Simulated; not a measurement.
Compare A (`O=C([SiH3])C(F)F`) with its isomer B (`F[C@@H]1CO[Si@H]1F`).

Calculated with an electronic-structure code (gas phase, PBE0-D4/def2-TZVP geometries, no zero-point term in ΔE). CCSD(T)/CBS is the MP2 limit (def2-TZVPP, def2-QZVPP) plus CCSD(T) − MP2 in def2-TZVPP, frozen cores. DFT in def2-TZVPP. B3LYP here is the variant with VWN-RPA as its local correlation; programs differ in this. Each species was taken in one conformer, which may not be the lowest.

A:

```xyz
10

O     1.238   -1.389   -0.564
C     0.479   -0.566   -0.123
Si   -0.353    0.747   -1.283
C     0.174   -0.551    1.378
F     0.467    0.679    1.862
F    -1.154   -0.757    1.546
H     0.747    1.596   -1.801
H    -0.982   -0.015   -2.387
H    -1.353    1.565   -0.559
H     0.737   -1.309    1.930
```

B:

```xyz
10

F     1.450    1.383    0.338
C     0.291    0.662    0.550
C     0.516   -0.861    0.539
O    -0.307   -1.269   -0.584
Si   -0.771    0.269   -0.964
F    -2.336    0.504   -0.823
H    -0.188    1.033    1.458
H     0.174   -1.371    1.442
H     1.565   -1.099    0.351
H    -0.394    0.749   -2.309
```

Q: Which is lower in electronic energy at CCSD(T)/CBS, and by how much? (Estimate.)

A: the program gave: B, by 70.0 kcal/mol.

Q: Give E(B) − E(A) in kcal/mol with PBE-D4, MP2/def2-TZVPP, CCSD(T)/def2-TZVPP, B3LYP-D4, r2SCAN-D4, B3LYP, B2PLYP. (Best estimate.)

A: Computed: PBE-D4 -63.1, MP2/def2-TZVPP -71.9, CCSD(T)/def2-TZVPP -67.3, B3LYP-D4 -64.8, r2SCAN-D4 -67.2, B3LYP -64.6, B2PLYP -67.1. None reverses the order clearly.

Largest T1 diagnostic: 0.014.

From PBE to PBE0 (25 % exact exchange), in def2-TZVPP and without D4, E(B) − E(A) moves by −4.6 kcal/mol. In def2-TZVPP, CCSD(T) changes the Hartree–Fock value by −2.1 kcal/mol (the triples alone add +1.0 kcal/mol) and MP2 changes it by −6.7 kcal/mol.

Wall times of runs on species here (10 atoms): PBE-D4/def2-TZVPP single point (2 runs), 1.8 to 2.7 s each; PBE0-D4/def2-TZVPP single point (2 runs), 2 to 3.2 s each; B3LYP-D4/def2-TZVPP single point (2 runs), 3.2 to 5 s each; MP2/def2-QZVPP single point (2 runs), 16 to 24 s each; PBE0-D4/def2-TZVP relaxation (2 runs), 20 to 34 s each; CCSD(T)/def2-TZVPP single point (2 runs), 1.8 to 4 min each. They ran on 4 threads of Arm Neoverse V1 or Intel Xeon Platinum 8488C. The hosts were shared, so the times are rough. The program was a development build.
